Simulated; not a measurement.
Reaction (formal exchange of groups at the Si–S bond): `[CH3][AlH][SiH2]S` + `CC(=N)O` → `[CH3][AlH][SiH2]C` + `N=C(O)S`

Calculated with an electronic-structure code (gas phase, PBE0-D4/def2-TZVP geometries, no zero-point term in ΔE). CCSD(T)/CBS is the MP2 limit (def2-TZVPP, def2-QZVPP) plus CCSD(T) − MP2 in def2-TZVPP, frozen cores. DFT in def2-TZVPP. One conformer a species, not always the lowest.

```
             level  ΔE (kJ/mol)
           ωB97M-V         82.2
SCS-MP2/def2-TZVPP         82.6
    MP2/def2-QZVPP         83.3
      HF/CBS(def2)         97.1
```

Q: What does CCSD(T)/CBS give? (Estimate.)

A: The calculation gave: +84.9 kJ/mol. The listed levels differ from it by -2.7, -2.3, -1.6, 12.2 kJ/mol.

Largest T1 diagnostic among the species: 0.014.

In def2-TZVPP, CCSD(T) changes the Hartree–Fock value by −14.3 kJ/mol (the triples alone add −3.2 kJ/mol) and MP2 changes it by −15.0 kJ/mol. From PBE to PBE0 (25 % exact exchange), in def2-TZVPP and without D4, ΔE moves by +7.4 kJ/mol.

CCSD(T)/CBS has its own doubt, a few kJ/mol and more with outer-core shells, so smaller differences from it don't rank the levels.

Wall times of runs on species here (7 to 13 atoms): PBE0-D4/def2-TZVPP single point (4 runs), 2.5 to 3.2 s each; PBE0-D4/def2-TZVP vibrational analysis (3 runs), 88 s to 2.6 min each. They ran on 2 to 4 threads of AMD EPYC 7R43 or Arm Neoverse V1 (where recorded). Some hosts were shared with other jobs. The program was a development build.
